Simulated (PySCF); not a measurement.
Cartesian coordinates in Å; atom numbers follow the order of the lines, from 1:
```xyz
11

C     1.877   -0.820    0.068
C     0.725   -0.134    0.063
Si   -0.975   -0.924   -0.121
S    -2.292    0.783   -0.249
B    -1.015    2.017    0.037
S     0.718    1.632    0.248
H     2.848   -0.329    0.188
H     1.885   -1.909   -0.048
H    -1.333   -1.759    1.062
H    -1.072   -1.764   -1.349
H    -1.328    3.178    0.091
```

Geometry: PBE0-D3(BJ)/def2-SVP; GIAO absolute shieldings from PySCF, gas phase, non-relativistic, averaged over equivalent atoms.

At PBE0/def2-SVP (121 basis functions, 11 s wall time on 1 thread of an Arm Neoverse V1, shared host):
```
 atoms  σ (ppm)
    C2     48.0
    C1     66.1
   Si3    420.4
    S6    390.2
    S4    630.0
    B5     50.4
   H11    24.61
    H7    24.92
    H8    25.24
H9/H10    25.94
```

**Question.** What do these become at PBE0/6-311+G(2d,p)?

**Answer.** 
```tsv
atoms	σ at PBE0/6-311+G(2d,p)	change
C2	31.9	-16.1
C1	54.5	-11.6
Si3	355.2	-65.2
S6	303.0	-87.2
S4	567.0	-63.0
B5	42.0	-8.4
H11	24.73	+0.12
H7	24.94	+0.02
H8	25.39	+0.15
H9/H10	25.77	-0.17
```

The largest change is at S6 (sulfur bonded to C, B, in a 5-membered ring). Cost: 216 basis functions, 28 s wall time on 1 thread of an Arm Neoverse V1, shared host.
